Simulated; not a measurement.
Results of a calculation; reference values are marked as such.
Species: Mo+. Configuration: [Kr] 4d3 5p2 (not the ground configuration).

Level of theory: scalar-relativistic Kohn-Sham, PBE, spin-polarised, spherical densities, finite nucleus; open shells are filled with parallel spins first (spin-orbit coupling, left out, can overturn this in heavy ions); Fermi nuclear charge, rms radius 4.4091 fm (a radial shooting solver on a logarithmic mesh with Libxc functionals).

Energy parts (eV):
total: -110149.948
kinetic: 113572.823
electron-nucleus: -264830.774
Hartree: 44455.111
exchange-correlation: -3347.107

Orbitals (lengths in bohr, moments of r in powers of bohr; <r^-3> diverges for s and p1/2; r(90%) holds 90 % of the orbital's charge):
orbital  occ.  eigenvalue (eV)   <1/r>  <r^-3>  r(90%)
1s up       1        -19838.04   43.55       -  0.0630
1s down     1        -19838.02   43.55       -  0.0630
2s up       1        -2816.152   9.804       -   0.237
2s down     1        -2815.764   9.805       -   0.237
2p up       3        -2519.289   9.532    2551   0.218
2p down     3        -2518.984   9.533    2551   0.218
3s up       1        -492.9141   3.366       -   0.634
3s down     1        -492.6862   3.366       -   0.633
3p up       3        -395.6531   3.201   424.6   0.651
3p down     3        -395.3947   3.201   424.4   0.650
3d up       5        -237.4833   2.969   56.39   0.664
3d down     5        -237.0978   2.969   56.38   0.663
4s up       1         -81.0556   1.236       -    1.60
4s down     1         -78.8518   1.245       -    1.59
4p up       3         -54.9193   1.101   61.79    1.80
4p down     3         -52.5013   1.109   63.06    1.79
4d up       3         -18.3777  0.7912   4.649    2.63
4d down     0         -15.6574  0.7976   4.760    2.61
5p up       2          -9.2553  0.3594   6.739    5.17

The highest occupied level is 5p up at -9.255 eV. The configuration is held as typed, so some empty levels lie below it. The spin density at the nucleus is -2.706 e/bohr^3 (1s -0.106, 2s -0.645, 3s 0.397, 4s -2.352). Summed over all electrons, <r^2> = 55.27 bohr^2, which gives a Langevin (diamagnetic) susceptibility term of -43.8 x 10^-6 cm^3/mol. Spin moment in Bohr magnetons: 5. The density falls to 0.001 e/bohr^3 at r = 4.86 bohr. The electron density at the nucleus is 9.268e+04 e/bohr^3 (large components only).

The calculation behind this took 0.15 s of wall time on one thread (processor not recorded).
